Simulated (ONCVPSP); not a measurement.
Reading a pseudo-wave (Fr)

Columns: radius, all-electron u(r) and pseudo u(r) of the 6p shell (level -12.34 eV) of francium in the configuration [Xe] 4f14 5d10 6s2 6p6 7s1; LDA (Perdew-Wang 92), scalar-relativistic, ONCV scheme, ONCVPSP 4.0.1.

```csv
r (bohr),all-electron,pseudo
0.150,-0.1223,0.0095
0.300,0.2537,0.0377
0.450,-0.0611,0.0837
0.600,-0.3540,0.1460
0.750,-0.3616,0.2219
0.900,-0.1776,0.3075
1.050,0.0718,0.3981
1.200,0.3086,0.4877
1.350,0.4987,0.5704
1.500,0.6339,0.6407
1.650,0.7185,0.6942
1.800,0.7612,0.7283
1.950,0.7716,0.7422
2.100,0.7585,0.7374
2.250,0.7290,0.7163
2.400,0.6889,0.6825
2.550,0.6425,0.6400
2.700,0.5931,0.5925
2.850,0.5430,0.5429
3.000,0.4938,0.4938
3.150,0.4466,0.4465
3.300,0.4020,0.4020
3.450,0.3605,0.3605
3.600,0.3223,0.3222
3.750,0.2873,0.2873
3.900,0.2555,0.2555
```

(1) How many radial nodes do the two functions have?

(2) At about which radius was the pseudo-wave matched?

(3) Where does each function peak?

(4) Is the pseudo-wave norm-conserving?

## Answers

(1) The all-electron 6p function has n − l − 1 = 4 (the table is too coarse to show those close to the nucleus); the pseudo-wave has 0, since the states of the same l below it are removed with the core.

(2) 3.00 bohr, where the columns begin to agree (steps of 0.15 bohr).

(3) Outermost all-electron maximum near 1.95 bohr, pseudo maximum near 1.95 bohr (to the table’s step).

(4) Yes: the ONCV scheme keeps the norm inside the radius equal to the all-electron one, which fixes the energy derivative of the logarithmic derivative at the level.

Time and hardware: the ONCVPSP run behind this needed 5.3 s (wall time) on one thread (processor not recorded).
